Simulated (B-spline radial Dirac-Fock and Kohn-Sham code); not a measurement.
**Cross section and asymmetry of the 5d3/2 subshell of Fr⁷⁺**

System: Fr⁷⁺, [Xe] 4f14 5d10 6s2. The computed 5d3/2 threshold is 151.2 eV; without correlation, outer thresholds are uncertain by 1 to 2 eV.

Method: Dirac-Hartree-Slater photoionisation with all multipoles and Dirac-Fock thresholds. Computed with a radial finite-basis atomic code. Interchannel coupling and autoionising resonances are not included, so magnitudes near threshold are approximate.

```
kinetic energy (eV)  σ (Mb)      β
                1.5   0.494   1.20
                1.9   0.488   1.23
                2.3   0.481   1.26
                2.9   0.472   1.30
                3.7   0.462   1.34
                4.6   0.449   1.38
                5.7   0.433   1.43
                7.2   0.414   1.48
                9.0   0.392   1.53
               11.2   0.367   1.58
               14.0   0.338   1.62
               17.5   0.307   1.67
               21.9   0.272   1.69
               27.4   0.235   1.69
               34.2   0.197   1.64
               42.8   0.162   1.51
               53.5   0.130   1.25
               66.9   0.105   0.83
               83.7  0.0872   0.27
              104.7  0.0767  -0.30
              130.9  0.0724  -0.69
              163.6  0.0725  -0.80
              204.6  0.0746  -0.67
              255.8  0.0763  -0.42
              319.9  0.0759  -0.12
              400.0  0.0724   0.16
```

The cross section has a minimum of 0.072 Mb near 131 eV kinetic energy, a Cooper minimum, where a dipole matrix element changes sign; it needs a radial node in the bound orbital. It is largest at the lowest energy, 0.494 Mb. β ranges from -0.80 (at 163.6 eV) to 1.69.

Run: 5.7 s of CPU time on 1 thread of Neoverse-V1 (shared host), peak memory 0.40 GiB.
